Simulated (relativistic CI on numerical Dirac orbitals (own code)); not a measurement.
Radial parameters of Pu IV

Computed by Dirac-Coulomb-Breit CI, orbitals from a KLI potential per configuration, model QED (radiative potential, 1s self-energy scaled to tabulated hydrogen-like ionisation energies), valence Slater integrals scaled by 0.85, P86 correlation energy added to each configuration (own radial code, finite nucleus).

Slater integrals F^k, G^k are unscaled and averaged over j, outside the closed core [Rn]; ζ comes from projecting the Hamiltonian with its Breit term on Σ l·s of the shell.

- 5f⁵: F^2(5f,5f) = 75791, F^4(5f,5f) = 49180, F^6(5f,5f) = 35976, ζ(5f) = 2229.5 cm⁻¹; <r>(5f) = 1.304, <r^2>(5f) = 2.057 (bohr units).
- 5f⁴6d: F^2(5f,5f) = 78986, F^4(5f,5f) = 51485, F^6(5f,5f) = 37746, ζ(5f) = 2425, F^2(5f,6d) = 35176, F^4(5f,6d) = 19240, G^1(5f,6d) = 20281, G^3(5f,6d) = 15586, G^5(5f,6d) = 11864, ζ(6d) = 2179.1 cm⁻¹; <r>(5f) = 1.259, <r^2>(5f) = 1.903, <r>(6d) = 2.404, <r^2>(6d) = 6.538 (bohr units).
- 5f⁴7s: F^2(5f,5f) = 79616, F^4(5f,5f) = 51950, F^6(5f,5f) = 38106, ζ(5f) = 2429.5, G^3(5f,7s) = 5477.3 cm⁻¹; <r>(5f) = 1.251, <r^2>(5f) = 1.876, <r>(7s) = 3.16, <r^2>(7s) = 11.07 (bohr units).

In this model ζ of a weakly bound d, f or g electron outside closed shells comes out too small, for d by up to a factor of two or three and at times with the wrong sign; that of an outer p electron is too small as well.

For a near-neutral ion this model can misplace configurations by up to about 10,000 cm⁻¹ (more where the count of f electrons changes) and terms by 10 to 25 % of their spread. Rates follow the energies as ν³ (E1, M1) or ν⁵ (E2), so they and the lifetimes can be off by large factors. The fine structure of a lone outer electron comes out too small, for d and f at times inverted, and misplaced configurations move strength between like terms.

Averages of the first 7 configurations, taken without configuration mixing, which lowers the lowest level and can move excited configurations by several eV; other configurations of the list can lie among them:

| Configuration | Parity | States | Average energy above the lowest level (eV) |
| --- | --- | --- | --- |
| 5f⁵ | odd | 2002 | 5.4 |
| 5f⁴6d | even | 10010 | 10.5 |
| 5f⁴7s | even | 2002 | 12.0 |
| 5f⁴7p | odd | 6006 | 18.2 |
| 5f³7s² | odd | 364 | 23.5 |
| 5f⁴8s | even | 2002 | 24.7 |
| 5f⁴8p | odd | 6006 | 27.2 |

A run of the calculation behind this took 2.2 s on one thread (processor not recorded).
